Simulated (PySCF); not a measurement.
Computed with M06-2X/def2-TZVP // B3LYP-D3(BJ)/def2-TZVP (PySCF). All species are isolated molecules in the gas phase. Excitations are Tamm–Dancoff values on a coarser integration grid. The basis has no diffuse functions, so Rydberg states are missing or too high.

Reference species (SMILES): `CC=C(Cl)Cl` (neutral, multiplicity 1).

- HOMO–LUMO gap = 9.06 eV
- S1–T1 gap (TDA) = 1.78 eV
- T1 excitation (TDA) = 4.42 eV

Changed species: `ClC1(Cl)CC1`.

Problem. Predict the effect on the HOMO–LUMO gap, S1–T1 gap (TDA) and T1 excitation (TDA).

Solution. the HOMO–LUMO gap goes up by 1.26 eV, to 10.32 eV; the S1–T1 gap (TDA) falls by 1.16 eV, to 0.62 eV; the T1 excitation (TDA) rises by 1.47 eV, to 5.89 eV.
